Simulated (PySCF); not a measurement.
## Spinor energies of Po⁷⁸⁺ (polonium, charge +78)

Start: [He] 2s2 2p2; 2p1/2 filled at m_j = -1/2, +1/2. Calculated with PySCF 2.14 in an even-tempered Gaussian basis (16 s from 71 bohr⁻², ratio 2.4; 13 p from 92 bohr⁻², ratio 2.4; 5 d from 300 bohr⁻², ratio 2.6; 4 f from 450 bohr⁻², ratio 2.6): generalised Hartree-Fock with the X2C-1e Hamiltonian and a Gaussian nucleus; one run each with spin-orbit coupling (SO) switched off, then screened by Boettger's factors.

| spinor shell | electrons | ε, spin-free (eV) | ε, screened SO (eV) | weight of nominal j (screened SO) | rms radius, screened SO (bohr) |
| --- | --- | --- | --- | --- | --- |
| 1s1/2 | 2 | -103118.0 | -102995.8 | 1.000 | 0.0174 |
| 2s1/2 | 2 | -25286.4 | -25248.6 | 1.000 | 0.0684 |
| 2p1/2 | 2 | -23057.6 | -24906.2 | 1.000 | 0.0573 |

| quantity | spin-free | screened SO |
| --- | --- | --- |
| E (hartree) | -11447.80842 | -11586.86195 |
| M_J | 0 | 0 |
| ⟨J²⟩ | 2.000 | 0.000 |
| ⟨L²⟩ | 2.000 | 1.333 |
| ⟨S²⟩ | 2.000 | 1.333 |

Breit and QED terms are absent; they matter most for the inner s and p1/2 levels.

Densities and radii are taken from the X2C orbitals without a picture-change correction, which distorts them close to the nucleus.

Without spin-orbit coupling the j labels of p, d and f shells carry no meaning; the spin-free column gives the mean over the occupied spinors of each nl shell.

Time and hardware: of two timed runs behind this, the shorter needed 3.5 s of wall time and the longer 7.7 s, on one thread of Arm Neoverse V1. The hosts were shared with other jobs, which can slow a run. Work shared with other runs, such as the integrals, isn't counted.
